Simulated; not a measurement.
The same ligand exchange along the group B, Al, Ga, In.

Isolated molecules relaxed with PBE0-D4/def2-TZVP; ΔE leaves out vibrations. CBS: MP2 limit from def2 TZ/QZ plus the TZ coupled-cluster correction, frozen cores. This one scheme is used for every species. DFT in def2-TZVPP. def2 core potentials past Kr. For Ga, In outer-core shells are correlated without core-valence functions, which leaves a few kJ/mol of doubt a bond. Scalar relativity is left out up to krypton. One conformer a species, not always the lowest.

```csv
reaction,HF/CBS(def2) (kJ/mol),RPA@PBE/def2-TZVPP (kJ/mol),LDA (SPW92) (kJ/mol),r2SCAN-D4 (kJ/mol),CCSD(T)/CBS(def2) (kJ/mol)
`C=CB(F)F` + H₂S → `FB(F)S` + `C=C`,-30,-32,-37,-39,-35
`C=[CH][Al]([F])[F]` + H₂S → `[F][Al]([F])[SH]` + `C=C`,-99,-89,-93,-99,-97
`C=[CH][Ga]([F])[F]` + H₂S → `[F][Ga]([F])[SH]` + `C=C`,-84,-70,-74,-80,-74
`C=[CH][In]([F])[F]` + H₂S → `[F][In]([F])[SH]` + `C=C`,-98,-78,-82,-90,-86
```

Largest T1 diagnostic: 0.016, for `[F][In]([F])[SH]`.

Wall times of runs on species here: PBE0-D4/def2-TZVP vibrational analysis (10 runs), 2.9 s to 2.3 min each. They ran on 2 to 4 threads of various AMD EPYC, Arm Neoverse and Intel Xeon processors (where recorded). Some shared hosts; development build.
